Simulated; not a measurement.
One change: `OC1(S)C[SiH2]1` becomes `SC1C[SiH2]1`.

PBE0-D4/def2-TZVP geometries, multiplicity 1. Each molecule was computed in one conformer, which needn't be the lowest.

```csv
property,`OC1(S)C[SiH2]1`
size of the dipole moment (ωB97M-V/def2-TZVPP) / D,0.74
HOMO energy (PBE/def2-TZVPP) / eV,-5.56
HOMO–LUMO gap (PBE/def2-TZVPP) / eV,4.52
HOMO–LUMO gap (PBE0/def2-TZVPP) / eV,6.50
LUMO energy (B3LYP/def2-TZVPP) / eV,-0.42
size of the dipole moment (PBE/def2-TZVPP) / D,0.67
```

Q: Give the same properties after the change, and the shifts. (An estimate is asked.)

A: Computed: 
| property | `SC1C[SiH2]1` | shift |
| --- | --- | --- |
| size of the dipole moment (ωB97M-V/def2-TZVPP) / D | 1.60 | 0.86 |
| HOMO energy (PBE/def2-TZVPP) / eV | -5.29 | 0.27 |
| HOMO–LUMO gap (PBE/def2-TZVPP) / eV | 4.25 | -0.27 |
| HOMO–LUMO gap (PBE0/def2-TZVPP) / eV | 6.22 | -0.28 |
| LUMO energy (B3LYP/def2-TZVPP) / eV | -0.41 | 0.01 |
| size of the dipole moment (PBE/def2-TZVPP) / D | 1.39 | 0.72 |

The zero-point energy changes by -11.2 kJ/mol with -3 modes. Dipoles are sizes alone; their direction can turn.

Positive LUMOs are unbound, so they and the gaps depend on the basis.

B3LYP here is the variant with VWN-RPA as its local correlation; programs differ in this.

Wall times of runs on species here (10 to 11 atoms): PBE0-D4/def2-TZVPP single point (2 runs), 1.6 to 3.9 s each; B97M-V/def2-TZVPP single point (2 runs), 4 to 11 s each; PBE0-D4/def2-TZVP relaxation (2 runs), 15 to 43 s each; PBE0-D4/def2-TZVP vibrational analysis (2 runs), 76 s to 3.1 min each. They ran on 2 to 4 threads of AMD EPYC 9R45 or Arm Neoverse V2. The hosts were shared, and the program was a development build.
